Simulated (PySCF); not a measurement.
C₅H₁₄BN (SMILES CCCBN(C)C), singlet, at a GFN2-xTB geometry, atoms displaced at random by about 0.03 Å a coordinate.

The PySCF input:
```python
from pyscf import gto, scf, dft

mol = gto.Mole()
mol.atom = '''
    B    -0.309380    0.643561    0.044389
    H    -1.210782    1.310958   -0.468329
    N     0.342162    1.127974    1.075591
    C     0.035941    2.478131    1.633534
    C     1.355528    0.448272    1.814519
    H    -0.275657    2.372795    2.667960
    H     0.955857    3.082509    1.585338
    H    -0.751310    2.985143    1.113227
    H     2.331075    1.052552    1.817969
    H     1.052412    0.402733    2.877833
    H     1.505821   -0.510001    1.386957
    C    -0.105653   -0.825738   -0.591387
    C    -0.898599   -1.224554   -1.802651
    C    -0.492747   -2.589969   -2.341215
    H    -0.230832   -1.540449    0.239079
    H     0.999253   -0.864961   -0.885588
    H    -1.893672   -1.140714   -1.487308
    H    -0.807296   -0.485588   -2.496715
    H     0.498963   -2.626140   -2.587216
    H    -1.154297   -2.868654   -3.118884
    H    -0.681879   -3.338893   -1.506673
'''
mol.basis = 'sto-3g'
mol.charge = 0
mol.spin = 0
mol.verbose = 3
mol.build()

mf = dft.RKS(mol)
mf.xc = 'r2scan'
mf.kernel()
g = mf.nuc_grad_method()
grad = g.kernel()
```

Give the HOMO energy at the level R2SCAN/STO-3G, gradient (PySCF).

-4.54 eV

Estimate the total energy that R2SCAN/STO-3G, gradient returns for this input.

-275.0404 Eh

What Mulliken (on the basis functions themselves) charges in atom order does R2SCAN/STO-3G, gradient give?

B1 0.25, H2 -0.08, N3 -0.30, C4 -0.15, C5 -0.14, H6 0.09, H7 0.09, H8 0.11, H9 0.08, H10 0.09, H11 0.11, C12 -0.22, C13 -0.18, C14 -0.25, H15 0.05, H16 0.04, H17 0.08, H18 0.09, H19 0.09, H20 0.08, H21 0.07

Estimate the dipole moment that R2SCAN/STO-3G, gradient returns for this input.

2.38 D

What nuclear repulsion energy does R2SCAN/STO-3G, gradient give?

298.0602 Eh

What is the computed number of basis functions (R2SCAN/STO-3G, gradient)?

49
